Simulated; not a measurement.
Values are calculated unless marked as measured or tabulated.
Q: These are the eigenvalues of the occupied orbitals of an atom or ion with whole-number occupations (eV). Code: a radial shooting solver on a logarithmic mesh with Libxc functionals. Model: scalar-relativistic Kohn-Sham, LDA (Slater exchange, Perdew-Wang correlation), spin-polarised, spherical densities, point nucleus.

| orbital | eigenvalue |
|---|---|
| 1s up | -154255.1 |
| 1s down | -154255.1 |
| 2s up | -30195.55 |
| 2s down | -30195.55 |
| 2p up | -23838.62 |
| 2p down | -23838.61 |
| 3s up | -7898.113 |
| 3s down | -7898.109 |
| 3p up | -6180.235 |
| 3p down | -6180.231 |
| 3d up | -4963.496 |
| 3d down | -4963.492 |
| 4s up | -2150.156 |
| 4s down | -2150.149 |
| 4p up | -1592.951 |
| 4p down | -1592.942 |
| 4d up | -1129.544 |
| 4d down | -1129.535 |
| 4f up | -669.6716 |
| 4f down | -669.6638 |
| 5s up | -516.5704 |
| 5s down | -516.5612 |
| 5p up | -335.8238 |
| 5p down | -335.8126 |
| 5d up | -174.5891 |
| 5d down | -174.5715 |
| 6s up | -88.0393 |
| 6s down | -87.9788 |
| 6p up | -46.6089 |
| 6p down | -46.4292 |
| 5f up | -28.4859 |
| 5f down | -28.4266 |
| 7s up | -19.0125 |

Which element is it, and in what charge state? The configuration may be excited. Open shells, if any, are filled with parallel spins first.

A: Z = 103, lawrencium, charge +2: Lr2+ in [Rn] 5f14 7s1. The list shows which subshells hold electrons but not how many an open one holds; the 1s level, -5668.8 hartree, gives Z - s = 106.5 by -(Z - s)^2/2, which with screening and relativity narrows Z to a few neighbours, and the depths of the outer levels then fix element, charge and occupations together.

The calculation behind this took 0.43 s (wall time) on one thread (processor not recorded).
